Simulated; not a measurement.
Lr+, 102 electrons, occupied as [Rn] 5f14 7s2 (the NIST ground configuration).

Method: scalar-relativistic Kohn-Sham, revPBE, spin-polarised, spherical densities, finite nucleus; Fermi nuclear charge, rms radius 5.95 fm (estimated from 0.836 A^(1/3) + 0.57 fm); computed with a radial shooting solver on a logarithmic mesh with Libxc functionals.

Energy parts (hartree):
part                       energy
total                 -37492.5415
kinetic                46606.3971
electron-nucleus      -97204.8165
Hartree                13688.3900
exchange-correlation    -582.5121

Orbitals (lengths in bohr, moments of r in powers of bohr; r(max) is where P^2 peaks):
1s: occ. 2; eigenvalue (hartree) -5650.526; <r^2> 0.0001868; r(max) 0.006492
2s: occ. 2; eigenvalue (hartree) -1105.881; <r^2> 0.002747; r(max) 0.04015
2p: occ. 6; eigenvalue (hartree) -876.0100; <r^2> 0.002641; r(max) 0.03566
3s: occ. 2; eigenvalue (hartree) -289.1196; <r^2> 0.01768; r(max) 0.1147
3p: occ. 6; eigenvalue (hartree) -226.8782; <r^2> 0.02000; r(max) 0.1206
3d: occ. 10; eigenvalue (hartree) -182.1071; <r^2> 0.01685; r(max) 0.09921
4s: occ. 2; eigenvalue (hartree) -78.49992; <r^2> 0.07974; r(max) 0.2543
4p: occ. 6; eigenvalue (hartree) -58.27131; <r^2> 0.09655; r(max) 0.2777
4d: occ. 10; eigenvalue (hartree) -41.20388; <r^2> 0.1042; r(max) 0.2801
4f: occ. 14; eigenvalue (hartree) -24.28179; <r^2> 0.09720; r(max) 0.2385
5s: occ. 2; eigenvalue (hartree) -18.57286; <r^2> 0.3204; r(max) 0.5143
5p: occ. 6; eigenvalue (hartree) -12.03005; <r^2> 0.4182; r(max) 0.5789
5d: occ. 10; eigenvalue (hartree) -6.10249; <r^2> 0.5595; r(max) 0.6429
5f: occ. 14; eigenvalue (hartree) -0.72549; <r^2> 1.191; r(max) 0.7624
6s: occ. 2; eigenvalue (hartree) -2.88935; <r^2> 1.537; r(max) 1.071
6p: occ. 6; eigenvalue (hartree) -1.38667; <r^2> 2.542; r(max) 1.315
6d: occ. 0; eigenvalue (hartree) -0.29230; <r^2> 8.429; r(max) 1.993
7s: occ. 2; eigenvalue (hartree) -0.41661; <r^2> 11.43; r(max) 2.779
7p: occ. 0; eigenvalue (hartree) -0.21724; <r^2> 23.25; r(max) 3.894

The highest occupied level is 7s at -11.337 eV. The electron density at the nucleus is 1.783e+07 e/bohr^3 (large components only). For comparison, the ionisation energy in NIST's Atomic Spectra Database is 14.54 eV (theoretical). In exact Kohn-Sham theory the highest level is minus the ionisation energy, but local and semilocal functionals leave it too shallow, through self-interaction and a potential that decays too fast; potentials with the right tail come closer. Summed over all electrons, <r^2> = 70.10 bohr^2, which gives a Langevin (diamagnetic) susceptibility term of -55.5 x 10^-6 cm^3/mol. The density falls to 0.001 e/bohr^3 at r = 4.56 bohr.

Beside tabulated values, note that scalar-relativistic runs lack spin-orbit coupling.

Run time: the calculation behind this took 0.5 s of wall time on one thread (processor not recorded).
